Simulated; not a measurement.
Input (wB97X-V/def2-TZVP):

Input:
```yaml
crystal:
  periodic: [false, false, false]
  atoms:
    - {symbol: K, position_ang: [-0.00000000, -0.00000000, -0.74845923]}
    - {symbol: O, position_ang: [0.00000000, 0.00000000, 1.47370794]}
    - {symbol: H, position_ang: [0.00000000, 0.00000000, 2.43106183]}
basis:
  gaussian:
    orbitals: def2-TZVP
hamiltonian:
  xc: {name: wB97X-V}
relax: {f_tol: 0.003, max_steps: 100}
```

Output:

```
Functional definition: wB97X-V
integrals: 0.04 GiB planned
520 factors; their error is unknown
integrals: 0.07 GiB planned
178 factors; integrals over basis functions are off by at most 2.4e-5 eV
mean field: 0.26 GiB planned
mean field evaluation 1: about -18379.0404 eV, gradient 6.4e1 eV
mean field evaluation 2: about -18324.7481 eV, gradient 1.3e2 eV
mean field evaluation 4: about -18386.3079 eV, gradient 4.2e0 eV
mean field evaluation 8: about -18386.3623 eV, gradient 1.7e-1 eV
mean field evaluation 16: about -18386.4187 eV, gradient 4.5e-5 eV
mean field -18386.41866025 eV, -675.6884230019 hartree, gradient 4.5e-5 eV, S^2 0.000000; 0 other end points of the search recorded, 0 dependent functions left out
the calculation of the forces begins
reference -18386.41865777 eV, -675.6884229110 hartree; 14, 14 occupied and 56, 56 virtual orbitals, 520 factors
relax step   1: F+E_penalty+E_count = -18386.41866025 eV  Δ(F+E_penalty+E_count) = +0.000e0 eV  max|allowed force component| = 9.204e-2 eV/Å  Δτ_max = 0.0000 Å  (29 SCF iters, accepted)
these checks for a lower state are left out or cut short: starts, cluster_reference, orbital_swaps, neighbouring_geometries, increment
integrals: 0.04 GiB planned
520 factors; their error is unknown
integrals: 0.07 GiB planned
178 factors; integrals over basis functions are off by at most 2.4e-5 eV
mean field: 0.26 GiB planned
mean field -18386.41872521 eV, -675.6884253894 hartree, gradient 2.3e-5 eV, S^2 0.000000; 0 other end points of the search recorded, 0 dependent functions left out
the calculation of the forces begins
reference -18386.41872274 eV, -675.6884252985 hartree; 14, 14 occupied and 56, 56 virtual orbitals, 520 factors
relax step   2: F+E_penalty+E_count = -18386.41872521 eV  Δ(F+E_penalty+E_count) = -6.497e-5 eV  max|allowed force component| = 1.729e-2 eV/Å  Δτ_max = 0.0009 Å  (23 SCF iters, accepted)
these checks for a lower state are left out or cut short: starts, cluster_reference, orbital_swaps, neighbouring_geometries, increment
integrals: 0.04 GiB planned
520 factors; their error is unknown
integrals: 0.07 GiB planned
178 factors; integrals over basis functions are off by at most 2.4e-5 eV
mean field: 0.26 GiB planned
mean field -18386.41872808 eV, -675.6884254948 hartree, gradient 8.9e-5 eV, S^2 0.000000; 0 other end points of the search recorded, 0 dependent functions left out
the calculation of the forces begins
reference -18386.41872561 eV, -675.6884254039 hartree; 14, 14 occupied and 56, 56 virtual orbitals, 520 factors
relax step   3: F+E_penalty+E_count = -18386.41872808 eV  Δ(F+E_penalty+E_count) = -2.867e-6 eV  max|allowed force component| = 3.071e-4 eV/Å  Δτ_max = 0.0003 Å  (21 SCF iters, accepted)
integrals: 0.04 GiB planned
520 factors; their error is unknown
integrals: 0.07 GiB planned
178 factors; integrals over basis functions are off by at most 2.4e-5 eV
mean field: 0.26 GiB planned
mean field evaluation 32: about -18386.4187 eV, gradient 8.9e-5 eV
mean field -18386.41872808 eV, -675.6884254948 hartree, gradient 8.9e-5 eV, S^2 0.000000; 1 other end points of the search recorded, 0 dependent functions left out
the calculation of the forces begins
reference -18386.41872561 eV, -675.6884254039 hartree; 14, 14 occupied and 56, 56 virtual orbitals, 520 factors
Total energy: -18386.41872561 eV, -675.6884254039 hartree
Atom 0 at     0.000000     0.000000    -0.748942 Å, force     0.000000     0.000000    -0.000176 eV/Å
Atom 1 at    -0.000000    -0.000000     1.474688 Å, force    -0.000000    -0.000000    -0.000131 eV/Å
Atom 2 at     0.000000     0.000000     2.430565 Å, force    -0.000000    -0.000000     0.000307 eV/Å
Dipole moment:    -0.000000    -0.000000    -1.489025 e Å
```
